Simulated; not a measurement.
Ideal-gas functions of GeH$_{4}$O$_{2}$Si, SMILES `[OH][Ge][O][SiH3]` at 600 K and 1 bar, from a frequency run at PBE0-D4/def2-TZVP.

Molar mass 136.73 g/mol, point group Cs (symmetry number 1), electronic degeneracy 1, moments of inertia 42.275, 296.716, 333.08 u Å². Harmonic wavenumbers (cm⁻¹, unscaled): 58, 88, 91, 235, 486, 506, 704, 724, 738, 832, 953, 957, 978, 1001, 2202, 2226, 2227, 3839.

Use S(trans) = R[1.5 ln M + 2.5 ln T − 1.1517]; rotational temperatures θ = 24.2544 K / I; S(rot) = R[ln(√π/σ · √(T³/θAθBθC)) + 1.5]; for each mode x = 1.438777 ν̃/T, S = R[x/(eˣ − 1) − ln(1 − e⁻ˣ)] and H = RT x/(eˣ − 1); 1 cm⁻¹ = 0.0119627 kJ/mol; R = 8.31446 J/(mol·K).

Task: By hand: the entropy, in J/(mol·K).

Result: Translation 184.7. Rotation: θ = 0.5737, 0.0817, 0.0728 K, giving 120.6. Vibration, mode by mode: 24.72, 21.27, 20.99, 13.19, 7.50, 7.20, 4.88, 4.70, 4.58, 3.83, 3.04, 3.02, 2.90, 2.78, 0.27, 0.25, 0.25, 0.01, in all 125.4. Electronic 0.0. Sum 430.7 J/(mol·K).

Task: By hand: H − E and G − E in kJ/mol, counted from the electronic energy.

Result: Zero-point energy ½ × 18845 × 0.0119627 = 112.7; thermal vibration 35.0; translation, rotation and pV give 4 RT = 20.0. H − E = 167.7 kJ/mol, and G − E = 167.7 − 600 × 430.7/1000 = -90.7 kJ/mol.

Vibration gives 29 % of the entropy, 67.0 J/(mol·K) of it from the modes under 150 cm⁻¹: soft modes count most, and the harmonic formula is weakest for them. The sum counts one conformer and one mirror image; others add a mixing term.

Wall-clock times of runs on this molecule (8 atoms): PBE0-D4/def2-TZVP relaxation, 22 s; PBE0-D4/def2-TZVP vibrational analysis, 82 s. They ran on 4 threads of Arm Neoverse V1. The hosts were shared, so the times are rough. The program was a development build.
